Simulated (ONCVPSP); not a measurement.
## How hard is this In ONCV potential?

```json
{"Element": "In", "Generator": "ONCVPSP 4.0.1", "Type": "optimised norm-conserving Vanderbilt (ONCV)", "Functional": "PBE", "Relativity": "scalar-relativistic", "Frozen core": "[Kr] 4d10", "Valence charge": "3", "Reference configuration": "5s1 5p2", "Partial waves": "5s: rc 2.15 bohr, ncon 4, nbas 7, qcut 2.5 1/bohr, 2 projectors, debl 2.9 Ha; 5p: rc 2.60 bohr, ncon 4, nbas 8, qcut 3.4 1/bohr, 1 projector", "Local potential": "polynomial inside 2.00 bohr (lpopt 5, dvloc0 0 Ha)", "Core correction": "Teter function, fcfact 2.25, rcfact 1.5"}
```

Q: For each optimised wave give the share of its norm inside rc, the residual kinetic energy above qcut (Ha) and the cutoffs (Ha) for errors of 10, 1, 0.1 and 0.01 mHa per electron.

A:

```
         wave  norm inside rc  residual KE  10 mHa  1 mHa  0.1 mHa  0.01 mHa
           5s           0.371      1.3e-02     3.5   18.5     24.9      29.4
s projector 2           0.128      2.8e-01    11.0   25.4     30.8      34.3
           5p           0.279      1.1e-04     1.0    3.9      6.0      25.3
```

The occupied waves need 18 Ha and 25 Ha for 1 and 0.1 mHa. Note: no bound ghost flagged; GHOST(+) flagged for s at 86.2 eV.

Timing: the ONCVPSP run behind this needed 3 s (wall time) on one thread (processor not recorded).
